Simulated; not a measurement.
A set of 12 reactions (group exchange), with CCSD(T)/CBS values in kJ/mol:

```json
{"reaction": "`O=CB(F)F` + SiH₄ → `O=CB(F)[SiH3]` + H–F", "ΔE": "171.4"}
{"reaction": "`C=CCCCCCCCC` + `CCCBr` → `CCCCCCCBr` + `C=CCCCC`", "ΔE": "-14.0"}
{"reaction": "`NBOCF` + `COC[SiH2]F` → `NBOC[SiH2]F` + `COCF`", "ΔE": "-9.3"}
{"reaction": "`OCCCS` + `CCCCCCC` → `CCCCCCCCCCO` + H₂S", "ΔE": "-7.6"}
{"reaction": "`B[Se][SiH2][SiH3]` + `F[SiH3]` → `B[Se][SiH2]F` + `[SiH3][SiH3]`", "ΔE": "-1.3"}
{"reaction": "`BN([SiH3])C=C` + `C=CBr` → `C=C([SiH3])Br` + `BNC=C`", "ΔE": "26.2"}
{"reaction": "`CC(=O)OBCl` + `C=[CH][ZnH]` → `Cl[BH][ZnH]` + `C=COC(C)=O`", "ΔE": "178.2"}
{"reaction": "`[Cl][SnH2][SeH]` + CH₄ → `[CH3][SnH2][SeH]` + HCl", "ΔE": "110.0"}
{"reaction": "`BrB1CN1` + CH₄ → `CB1CN1` + HBr", "ΔE": "68.3"}
{"reaction": "`B[Se]CF` + `[AlH3]` → `FC[Se][AlH2]` + BH₃", "ΔE": "-34.0"}
{"reaction": "`O=CCBr` + `c1cc[nH]c1` → `O=Cc1ccc[nH]1` + `CBr`", "ΔE": "-45.3"}
{"reaction": "`ClCC(Cl)(Cl)Cl` + CH₄ → `CC(Cl)(Cl)Cl` + `CCl`", "ΔE": "-3.2"}
```

Program: an electronic-structure code. Geometries: PBE0-D4/def2-TZVP. ΔE: electronic, gas phase. CBS: MP2 limit from def2 TZ/QZ plus the TZ coupled-cluster correction, frozen cores. This one scheme is used for every species. DFT in def2-TZVPP. B3LYP here is the variant with VWN-RPA as its local correlation; programs differ in this. Elements past krypton have def2 core potentials. For Br, Se, Sn outer-core shells are correlated without core-valence functions, which leaves a few kJ/mol of doubt a bond. Scalar relativity is left out up to krypton. One conformer a species, not always the lowest. Close contacts that the SMILES don't draw, and that count in the energies: Al···F 2.01 Å in `FC[Se][AlH2]`.

**Question.** Give the mean, mean absolute and largest difference (level minus CCSD(T)/CBS, kJ/mol) for: PBE-D4, r2SCAN-D4, PBE0-D4, B3LYP-D4, ωB97M-V, B2PLYP, PBE, r2SCAN, B3LYP, HF/def2-TZVPP, CCSD(T)/def2-TZVPP, HF/def2-QZVPP, MP2/def2-QZVPP, HF/CBS(def2). (Best estimate.)

**Answer.** The program gave:
```json
{"level": "PBE-D4", "mean": "-1.2", "mean absolute": "7.6", "largest": "21.5"}
{"level": "r2SCAN-D4", "mean": "0.3", "mean absolute": "5.6", "largest": "-16.0"}
{"level": "PBE0-D4", "mean": "-0.9", "mean absolute": "5.2", "largest": "12.2"}
{"level": "B3LYP-D4", "mean": "1.0", "mean absolute": "5.1", "largest": "-12.0"}
{"level": "ωB97M-V", "mean": "0.4", "mean absolute": "2.7", "largest": "11.0"}
{"level": "B2PLYP", "mean": "1.7", "mean absolute": "5.1", "largest": "14.3"}
{"level": "PBE", "mean": "-0.9", "mean absolute": "8.9", "largest": "23.1"}
{"level": "r2SCAN", "mean": "0.5", "mean absolute": "6.4", "largest": "-15.3"}
{"level": "B3LYP", "mean": "1.2", "mean absolute": "8.7", "largest": "19.5"}
{"level": "HF/def2-TZVPP", "mean": "3.4", "mean absolute": "9.5", "largest": "32.1"}
{"level": "CCSD(T)/def2-TZVPP", "mean": "0.4", "mean absolute": "2.3", "largest": "6.7"}
{"level": "HF/def2-QZVPP", "mean": "3.4", "mean absolute": "10.1", "largest": "32.7"}
{"level": "MP2/def2-QZVPP", "mean": "1.9", "mean absolute": "3.3", "largest": "11.0"}
{"level": "HF/CBS(def2)", "mean": "3.4", "mean absolute": "10.1", "largest": "32.8"}
```

The largest T1 diagnostic in the set is 0.015, for `O=CB(F)[SiH3]` (customary mark 0.02).

CCSD(T)/CBS is a level of theory with its own doubt, and the functionals carry their triple-zeta basis error, so these figures describe this set and don't rank the functionals.

Wall-clock times of runs on species here (2 to 33 atoms): PBE-D4/def2-TZVPP single point (46 runs), 0.2 to 12 s each on 2 to 10 threads, plus one NVIDIA H100 GPU for 8 of the runs; r2SCAN-D4/def2-TZVPP single point (46 runs), 0.45 to 14 s each on 2 to 10 threads, plus one NVIDIA H100 GPU for 8 of the runs; B97M-V/def2-TZVPP single point (36 runs), 0.45 to 14 s each on 2 to 10 threads, plus one NVIDIA H100 GPU for 5 of the runs; wB97M-V/def2-TZVPP single point (46 runs), 0.55 to 21 s each on 2 to 10 threads, plus one NVIDIA H100 GPU for 8 of the runs; PBE0-D4/def2-TZVP relaxation (46 runs), 0.6 s to 7.2 min each on 2 to 10 threads, plus one NVIDIA H100 GPU for 8 of the runs; PBE0-D4/def2-TZVP vibrational analysis (33 runs), 1.2 s to 3.7 min each on 2 to 4 threads, plus one NVIDIA H100 GPU for 2 of the runs. They ran on various AMD EPYC, Arm Neoverse and Intel Xeon processors (where recorded). Some hosts and some GPUs were shared, so the times are rough. The program was a development build.
